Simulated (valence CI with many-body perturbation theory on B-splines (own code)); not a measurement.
**Np¹²⁺: magnetic and hyperfine properties of the levels**

Calculated by valence CI with perturbative core correlation (CI+MBPT): three valence electrons over a frozen Dirac-Fock core [Xe] 4f14 5d10, radial functions for each j: 8 s, 8 p, 9 d, 9 f, 6 g, 3 h, 2 i, with the one-electron correlation potential Σ1, the two-electron term Σ2, the three-electron term Σ3, Breit, model QED; selected CI, second order for the rest, scaled by the run's own slope (own B-spline code, finite nucleus).

No measured spectrum was set against this ion. As an estimate, levels hold to about 250 cm⁻¹ or 0.2 % of their energy and the worst to 1 %, as in measured heavy ions of charge 2 to 7; those with d or f electrons hold less well. Core correlation moves these levels by up to 15000 cm⁻¹, and in measured spectra 5 to 20 % of such shifts remained as error; rates that hang on mixing are uncertain with them.

A/g_I is the dipole constant over the nuclear g factor μ/I (μ in nuclear magnetons, uniformly magnetised nucleus), B/Q the quadrupole constant per barn. Both hold the static response of the core; the bare values leave it out. Large factors of s and p1/2 electrons are usually good to 5 to 10 %; those of open d and f shells near neutrality can be off by tens of per cent, and small factors of p3/2, d and f electrons come from cancelling terms and can be off by a factor of two or in sign, in half-filled shells by more. B is blank for J = 1/2, where it vanishes, and for nearly pure S terms. Energies count from the lowest level.

Names give the largest LS component (configuration and term), which can be under half, so a name can repeat, a term be missing and a line seem to break the LS rules; names also repeat where a configuration has a term twice. Letters in brackets count levels of one name in rising energy.

| Level | E (eV) | g | A/g_I (MHz) | A/g_I bare | B/Q (MHz/b) | B/Q bare |
| --- | --- | --- | --- | --- | --- | --- |
| 6s²6p ²P°_1/2 | 0.000 | 0.665 | 102000 | 95900 |  |  |
| 5f6s² ²F°_5/2 | 14.412 | 0.856 | 816 | 1010 | 2060 | 1450 |
| 5f6s² ²F°_7/2 | 15.713 | 1.142 | 637 | 924 | 2480 | 1590 |
| 6s²6p ²P°_3/2 | 16.049 | 1.333 | 6060 | 5120 | 15500 | 13900 |
| 6s6p² ⁴P_1/2 | 22.995 | 2.261 | 315000 | 294000 |  |  |
| 5f6s6p ⁴G_5/2 | 34.452 | 0.724 | -18500 | -17100 | 1310 | 746 |
| 5f6s6p ⁴G_7/2 | 35.764 | 1.060 | 35600 | 33500 | -2090 | -2420 |
| 6s6p² ⁴P_3/2 | 35.887 | 1.342 | 21700 | 19700 | 9640 | 8520 |
| 5f6s6p ⁴D_5/2 [a] | 36.350 | 1.106 | 38700 | 36400 | 5820 | 5080 |
| 5f6s6p ⁴F_3/2 | 36.444 | 0.948 | -26600 | -24800 | 2840 | 2470 |
| 5f6s6p ⁴D_7/2 | 36.497 | 1.228 | 37800 | 35700 | 5.40 | -545 |
| 5f6s6p ⁴G_9/2 [a] | 37.643 | 1.208 | 46000 | 43300 | -5280 | -5440 |
| 6s6p² ²D_5/2 | 37.935 | 1.218 | 15200 | 14300 | 3360 | 2690 |
| 5f6s6p ²G_7/2 [a] | 38.721 | 1.023 | 411 | 733 | 4590 | 3600 |
| 5f6s6p ²F_5/2 | 38.956 | 1.134 | 21100 | 19600 | 1170 | 682 |
| 6s6p² ²D_3/2 | 40.645 | 0.951 | -8310 | -8070 | 11700 | 10500 |
| 6s6p² ²P_1/2 | 41.141 | 1.203 | -110000 | -104000 |  |  |
| 5f²6s ⁴H_7/2 | 49.440 | 0.683 | -33700 | -31500 | 1740 | 1220 |
| 5f²6s ⁴H_9/2 | 49.899 | 0.983 | 16200 | 15400 | 1920 | 1370 |
| 5f6s6p ⁴F_7/2 | 50.191 | 1.157 | 31700 | 29700 | 2970 | 2550 |
| 5f²6s ⁴F_3/2 | 50.220 | 0.527 | -51500 | -48800 | -708 | -652 |
| 5f²6s ⁴F_5/2 [a] | 50.295 | 1.063 | 16100 | 14900 | -2090 | -1930 |
| 5f6s6p ⁴G_9/2 [b] | 50.637 | 1.225 | 32100 | 30300 | 8370 | 7300 |
| 5f²6s ⁴H_11/2 | 50.710 | 1.131 | 21600 | 20600 | 2130 | 1320 |
| 6s²6d ²D_3/2 | 50.895 | 0.676 | -31900 | -30000 | -1790 | -1780 |
| 5f²6s ⁴F_5/2 [b] | 50.980 | 1.036 | 24500 | 23000 | -2010 | -1690 |
| 5f6s6p ⁴D_3/2 | 51.394 | 1.011 | 15100 | 14300 | -3180 | -2920 |
| 5f²6s ⁴F_7/2 | 51.415 | 1.207 | 31900 | 30200 | 244 | 144 |
| 5f²6s ²G_9/2 | 51.492 | 1.165 | 25100 | 23700 | 330 | -81.9 |
| 5f²6s ⁴H_13/2 | 51.507 | 1.226 | 24800 | 23700 | 2590 | 1560 |
| 5f6s6p ⁴D_1/2 | 51.555 | -0.004 | -113000 | -105000 |  |  |
| 5f6s6p ⁴G_11/2 | 51.813 | 1.272 | 31700 | 29800 | 17700 | 15200 |
| 5f²6s ²G_7/2 | 51.886 | 1.014 | -12700 | -11800 | -2200 | -2210 |
| 5f²6s ⁴F_9/2 | 52.045 | 1.235 | 31300 | 29700 | 3530 | 3110 |
| 6s6p² ⁴P_5/2 | 52.049 | 1.366 | 44500 | 41400 | 1870 | 1510 |
| 5f²6s ²H_9/2 | 52.434 | 0.964 | 9360 | 8730 | 3220 | 2410 |
| 5f6s6p ⁴D_5/2 [b] | 52.472 | 1.119 | 7940 | 7790 | -5090 | -4600 |
| 5f6s6p ²F_7/2 [a] | 52.504 | 1.106 | 14600 | 14000 | -2170 | -2070 |
| 5f²6s ²F_5/2 [a] | 52.779 | 1.054 | 66.4 | 219 | -2730 | -2560 |
| 5f²6s ²D_3/2 | 52.913 | 0.969 | -43700 | -40500 | 645 | 589 |

Cost: the calculation behind this needed 3.2 min of wall time on one thread of Intel Xeon at 2.3 GHz. The host was shared with other jobs, which can slow a run.
